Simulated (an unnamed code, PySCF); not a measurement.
Gas-phase reaction 2 R1 → P1, each structure at its B3LYP-D3(BJ)/def2-SVP stationary point, reached from a drawn start (curvature not checked).
P1, C12H12 (SMILES C12C3C4C1C1C4C4C5C3C2C5C14) (charge 0, multiplicity 1):
```xyz
24

C      1.55617     0.00003     0.78165
C      0.77811     1.34766     0.78165
C     -0.77806     1.34764     0.78165
C     -1.55617    -0.00003     0.78165
C     -0.77811    -1.34766     0.78165
C      0.77806    -1.34764     0.78165
H      2.49366     0.00000     1.35478
H      1.24683     2.15957     1.35478
H     -1.24681     2.15954     1.35480
H     -2.49366     0.00000     1.35478
H     -1.24683    -2.15957     1.35478
H      1.24681    -2.15954     1.35480
C      1.55617     0.00003    -0.78165
C      0.77811     1.34766    -0.78165
C     -0.77806     1.34764    -0.78165
C     -1.55617    -0.00003    -0.78165
C     -0.77811    -1.34766    -0.78165
C      0.77806    -1.34764    -0.78165
H      2.49366     0.00000    -1.35478
H      1.24683     2.15957    -1.35478
H     -1.24681     2.15954    -1.35480
H     -2.49366     0.00000    -1.35478
H     -1.24683    -2.15957    -1.35478
H      1.24681    -2.15954    -1.35480
```
R1, C6H6 (SMILES c1ccccc1) (charge 0, multiplicity 1):
```xyz
12

C      0.0000     1.3983     0.0000
C      1.2109     0.6991     0.0000
C      1.2109    -0.6991     0.0000
C      0.0000    -1.3983     0.0000
C     -1.2109    -0.6991     0.0000
C     -1.2109     0.6991     0.0000
H      0.0000     2.4911     0.0000
H      2.1574     1.2456     0.0000
H      2.1574    -1.2456     0.0000
H      0.0000    -2.4911     0.0000
H     -2.1574    -1.2456     0.0000
H     -2.1574     1.2456     0.0000
```

P less R. No zero-point or thermal terms.

Cores are frozen in the correlated methods.

Programs: the unnamed code with Gaussian orbitals; PySCF for the D3/D4 terms. All values are computed, each at the level named.

PBE/def2-TZVPP gives 489.6 kJ/mol for the reaction energy.

Predict the shift from PBE, with its sign, for: PBE-D3(BJ)/def2-TZVPP, r2SCAN/def2-TZVPP, B3LYP/def2-TZVPP, wB97M-V/def2-TZVPP, MP2/cc-pVQZ, CCSD(T)/cc-pVDZ.

PBE-D3(BJ)/def2-TZVPP -23.3; r2SCAN/def2-TZVPP 35.3; B3LYP/def2-TZVPP 112.5; wB97M-V/def2-TZVPP -43.7; MP2/cc-pVQZ -13.0; CCSD(T)/cc-pVDZ -33.9 kJ/mol. 2 of 6 lie above PBE; the widest gap is to B3LYP/def2-TZVPP.
